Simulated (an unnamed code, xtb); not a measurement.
One start, two levels: C4H9N, drawn as [CH]CCCN.

```xyz
14

C     -0.3920     0.8322    -1.1868
C     -0.4539    -0.3407    -0.2030
C      0.7625    -0.3727     0.7376
N      0.7053    -1.5210     1.6394
C     -0.5765     2.1629    -0.4726
H     -1.2048     0.7184    -1.9358
H      0.5798     0.8302    -1.7260
H     -0.4830    -1.2858    -0.7878
H     -1.3919    -0.2795     0.3919
H      0.7986     0.5577     1.3444
H      1.6982    -0.4302     0.1399
H     -0.1802    -1.4711     2.1941
H      0.6748    -2.3975     1.0693
H     -0.5370     2.9970    -1.2044
```
Charge 0, spin multiplicity 1.

With GFN2-xTB (xtb) the first stationary point (minimum) lies 0.201 eV below the start; the intended bonds are there; point group C1.

What does PBE0-D3(BJ)/def2-TZVP, restricted (unnamed code) give from the same start?

A different structure: the first stationary point (minimum) lies 3.70 eV below the start; it rearranges (lost C1–H6; formed C5–H6), SMILES C=CCCN; point group C1.
Bonds (Å): C1–C2 1.491, C1–C5 1.326, C1–H7 1.089, C2–C3 1.532, C2–H8 1.098, C2–H9 1.095, C3–N4 1.450, C3–H10 1.094, C3–H11 1.095, N4–H12 1.013, N4–H13 1.013, C5–H6 1.086, C5–H14 1.084; angles (°): C2–C1–C5 125.2, C2–C1–H7 116.0, C5–C1–H7 118.8, C1–C2–C3 112.6, C1–C2–H8 109.6, C1–C2–H9 109.9, C3–C2–H8 108.2, C3–C2–H9 109.5, H8–C2–H9 106.9, C2–C3–N4 115.8, C2–C3–H10 108.9, C2–C3–H11 109.2, N4–C3–H10 108.3, N4–C3–H11 108.1 (the first ones only). GFN2-xTB: The multiplicity was held at 1; other spin states were not compared, and one may lie lower.
PBE0-D3(BJ): Another start of this set ends 0.45 eV lower at this level (CC(C)=CN; C1). Bonds are judged by distance (1.2 times the sum of covalent radii, 1.32 for bridging hydrogen, 1.5 where pieces are held stiffly; atoms across a flat four-ring of two O, N, S or halogen bridges, and doubly bridged s-block atoms, are not joined).
